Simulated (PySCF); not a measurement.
C₂H₈FNSi, singlet, at a GFN2-xTB geometry; B3LYP/6-31G, IEF-PCM(dimethylsulfoxide) run with PySCF.

PySCF was given this input:
```python
from pyscf import gto, scf, dft, solvent

mol = gto.M(
    atom='''
Si    0.87250799    0.55672163   -0.31463947
F     1.85271194   -0.21008956    0.70457314
N    -0.69157636   -0.04003368    0.04106108
C    -1.87402284    0.60872150   -0.46717876
C    -0.93131315   -1.41667507    0.40680313
H     1.44445145    0.24174147   -1.62348889
H     0.89973513    1.96960388    0.02550130
H    -1.66219126    1.65495020   -0.67118340
H    -2.67708823    0.54879819    0.27275110
H    -2.22820230    0.13825554   -1.39256925
H    -1.71910399   -1.46340590    1.16400198
H    -0.02468201   -1.85000733    0.81872927
H    -1.24938766   -2.01527583   -0.45512146
''',
    basis='6-31g',
    verbose=4,
)

mf = dft.RKS(mol)
mf.xc = 'b3lyp'
mf = mf.PCM()
mf.with_solvent.method = 'IEF-PCM'
mf.with_solvent.eps = 46.826
mf.with_solvent.vdw_scale = 1.0
mf.kernel()
```

### Question
What does PySCF print? Leave out banner, timings and long lists.

### Answer

```
PySCF version 2.14.0

[INPUT] verbose = 4
[INPUT] num. atoms = 13
[INPUT] num. electrons = 50
[INPUT] charge = 0
[INPUT] spin (= nelec alpha-beta = 2S) = 0
[INPUT] symmetry False subgroup None
[INPUT] Mole.unit = angstrom
[INPUT] Symbol           X                Y                Z      unit          X                Y                Z       unit  Magmom
[...]
nuclear repulsion = 253.764472950553
number of shells = 43
number of NR pGTOs = 166
number of NR cGTOs = 65
basis = 6-31g
ecp = {}

******** <class 'pyscf.solvent._attach_solvent.PCMRKS'> ********
method = PCMRKS
initial guess = minao
damping factor = 0
level_shift factor = 0
DIIS = <class 'pyscf.scf.diis.CDIIS'>
diis_start_cycle = 1
diis_space = 8
diis_damp = 0
SCF conv_tol = 1e-09
SCF conv_tol_grad = None
SCF max_cycles = 50
direct_scf = True
direct_scf_tol = 1e-13
XC library pyscf.dft.libxc version 7.1.2
    S. Lehtola, C. Steigemann, M. J. T. Oliveira, and M. A. L. Marques,  SoftwareX 7, 1–5 (2018)
XC functionals = b3lyp
    P. J. Stephens, F. J. Devlin, C. F. Chabalowski, and M. J. Frisch,  J. Phys. Chem. 98, 11623 (1994)
radial grids:
    Treutler-Ahlrichs [JCP 102, 346 (1995); DOI:10.1063/1.469408] (M4) radial grids

becke partition: Becke, JCP 88, 2547 (1988); DOI:10.1063/1.454033
pruning grids: <function nwchem_prune>
grids dens level: 3
symmetrized grids: False
atomic radii adjust function: <function treutler_atomic_radii_adjust>
small_rho_cutoff = 0
******** <class 'pyscf.solvent.pcm.PCM'> (In testing) ********

WARN: PCM is an experimental feature. It is still in testing.
Features and APIs may be changed in the future.

lebedev_order = 29 (302 grids per sphere)
eps = 46.826
frozen = False
Set gradient conv threshold to 3.16228e-05
Initial guess from minao.
tot grids = 154048
PCM E_diel = -0.00217730747044726
Solvent Energy = -0.00217730747044726
init E= -525.448993683394
[...]
PCM E_diel = -0.0198461914304557
Solvent Energy = -0.0198461914304557
cycle= 1 E= -524.987620386746  delta_E= 0.461  |g|= 0.661  |ddm|= 3.14
[...]
PCM E_diel = -0.0068884635608167
Solvent Energy = -0.0068884635608167
cycle= 2 E= -524.904731049387  delta_E= 0.0829  |g|= 0.976  |ddm|= 1.42
[...]
PCM E_diel = -0.0136739125600877
Solvent Energy = -0.0136739125600877
cycle= 3 E= -525.069751245223  delta_E= -0.165  |g|= 0.0479  |ddm|= 0.847
[...]
PCM E_diel = -0.0134315176586138
Solvent Energy = -0.0134315176586138
cycle= 4 E= -525.070206281472  delta_E= -0.000455  |g|= 0.0206  |ddm|= 0.0623
[...]
PCM E_diel = -0.013412674980779
Solvent Energy = -0.013412674980779
cycle= 5 E= -525.070312367576  delta_E= -0.000106  |g|= 0.00341  |ddm|= 0.021
[...]
PCM E_diel = -0.0134138325738638
Solvent Energy = -0.0134138325738638
cycle= 6 E= -525.070314869785  delta_E= -2.5e-06  |g|= 0.0018  |ddm|= 0.0056
[...]
PCM E_diel = -0.0134167311112366
Solvent Energy = -0.0134167311112366
cycle= 7 E= -525.070315507322  delta_E= -6.38e-07  |g|= 0.000185  |ddm|= 0.00157
[...]
PCM E_diel = -0.01341761457225
Solvent Energy = -0.01341761457225
cycle= 8 E= -525.070315517641  delta_E= -1.03e-08  |g|= 1.4e-05  |ddm|= 0.000317
[...]
PCM E_diel = -0.0134175704413896
Solvent Energy = -0.0134175704413896
cycle= 9 E= -525.070315517716  delta_E= -7.48e-11  |g|= 1.87e-06  |ddm|= 4.04e-05
[...]
PCM E_diel = -0.0134175554576808
Solvent Energy = -0.0134175554576808
Extra cycle  E= -525.070315517724  delta_E= -8.19e-12  |g|= 2.04e-06  |ddm|= 6.6e-06
converged SCF energy = -525.070315517724
```
